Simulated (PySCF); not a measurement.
Cyclo-(F2SnCH2)2, C₂H₄F₄Sn₂.
Structure used (PBE0-D3(BJ)/def2-SVP), in Å, numbered top down from 1:
```xyz
12
C2H4F4Sn2 angstrom
Sn    -0.519   -0.808    1.177
F     -1.809   -0.242    2.494
F     -0.049   -2.605    1.696
C     -1.135   -0.555   -0.886
Sn     0.538    0.797   -1.169
F      0.066    2.594   -1.684
F      1.827    0.226   -2.485
C      1.155    0.542    0.894
H     -2.122   -0.085   -1.003
H     -1.081   -1.473   -1.490
H      1.103    1.458    1.499
H      2.141    0.068    1.009
```

The closed-shell ground state was solved at several levels (PySCF, density fitting, gas phase). Atoms past krypton carry effective core potentials; spin–orbit coupling is left out. The dipole stays under 0.02 D at every level.

```csv
level,basis functions,HOMO (eV),LUMO (eV),gap (eV)
wB97X-D/pcSseg-1 (def2-TZVP on Sn),222,-10.54,-0.93,9.61
PBE0/pcSseg-1 (def2-TZVP on Sn),222,-8.75,-2.61,6.14
```

Question: What might wB97X-D/def2-SVPD (228 basis functions) give for the same quantities?

Answer: HOMO -10.64 eV, LUMO -0.99 eV, gap 9.65 eV.

Question: Over all these levels, which gives the widest orbital gap and which the narrowest?

Answer: wB97X-D/def2-SVPD (range-separated hybrid) has the widest, 9.65 eV, and PBE0/pcSseg-1 (def2-TZVP on Sn) (global hybrid, 25 % exact exchange) the narrowest, 6.14 eV. Functional and basis both differ between the two, so the spread mixes both effects.

One conformer stands for the species.

Wall times with 12 atoms in the input: wB97X-D/pcSseg-1 Sn:def2-TZVP NMR shielding, 2.1 min; PBE0/pcSseg-1 Sn:def2-TZVP NMR shielding, 2.1 min; TDDFT wB97X-D/def2-SVPD, 7.2 min. They ran on one thread of Intel Xeon at 2.5 GHz. The times give a sense of scale, and aren't a controlled comparison. The hosts were shared with other jobs.
